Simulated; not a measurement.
Mo2+, 40 electrons, occupied as [Ar] 3d10 4s2 4p4 4d4 5s2 (not the ground configuration). Method: scalar-relativistic Kohn-Sham, B86b exchange with PBE correlation, spin-polarised, spherical densities, finite nucleus; open shells are filled with parallel spins first (spin-orbit coupling, left out, can overturn this in heavy ions); Fermi nuclear charge, rms radius 4.4091 fm; computed with a radial shooting solver on a logarithmic mesh with Libxc functionals.

Normalised radial functions P(r) = r R(r), r in bohr:

r         4s down  4p down
0.002115   0.0690   0.0019
0.002798   0.0874   0.0032
0.003703   0.1095   0.0053
0.004938   0.1362   0.0089
0.006534   0.1650   0.0146
0.008645   0.1946   0.0238
0.01153    0.2215   0.0390
0.01526    0.2372   0.0619
0.02019    0.2321   0.0960
0.02692    0.1915   0.1455
0.03562    0.1051   0.2079
0.04714   -0.0312   0.2784
0.06287   -0.2047   0.3405
0.08318   -0.3522   0.3566
0.1101    -0.3921   0.2838
0.1468    -0.2343   0.0825
0.1942     0.1111  -0.2112
0.257      0.4855  -0.4826
0.3428     0.6059  -0.5428
0.4535     0.2662  -0.2556
0.6001    -0.4014   0.2995
0.8003    -0.9916   0.8473
1.059     -1.1008   1.0462
1.401     -0.7790   0.8514
1.869     -0.3545   0.4721
2.473     -0.1053   0.1823
3.272     -0.0183   0.0448
4.364     -0.0015   0.0058
5.773     0.0000   0.0004
7.639     0.0000   0.0000

4s down: eigenvalue -90.517 eV, 3 radial nodes at r = 0.0445, 0.179, 0.511 bohr, <r> = 1.08 bohr, 90 % of the charge inside 1.57 bohr. 4p down: eigenvalue -63.615 eV, 2 radial nodes at r = 0.160, 0.521 bohr, <r> = 1.19 bohr, 90 % of the charge inside 1.76 bohr.

The calculation behind this took 0.15 s on one thread (processor not recorded).
